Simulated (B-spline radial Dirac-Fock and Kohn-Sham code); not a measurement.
These are calculated numbers from a radial atomic solver; the model is Dirac-Fock (average of configuration) total-energy differences with a finite nucleus, the Breit interaction including its frequency dependence, and self-energy and vacuum-polarisation corrections. The model has no electron correlation.

Q: Identify the element and charge state from the binding energies below (tabulated ground configuration; the least bound level is included).

```
level  binding energy (eV)
    K             163980.2
   L1              35133.5
   M1              11640.5
   N2               5002.1
   N3               4409.6
   N4               4083.7
   N5               3974.9
```

A: Db⁵⁹⁺: Z = 105 with 46 electrons, [Kr] 4d10. The hydrogen-like estimate √(E/Ry) = 109.8 for the K level lies 4.8 above Z (screening lowers it, relativity raises it); the outermost level, at 3974.9 eV, fixes the charge.
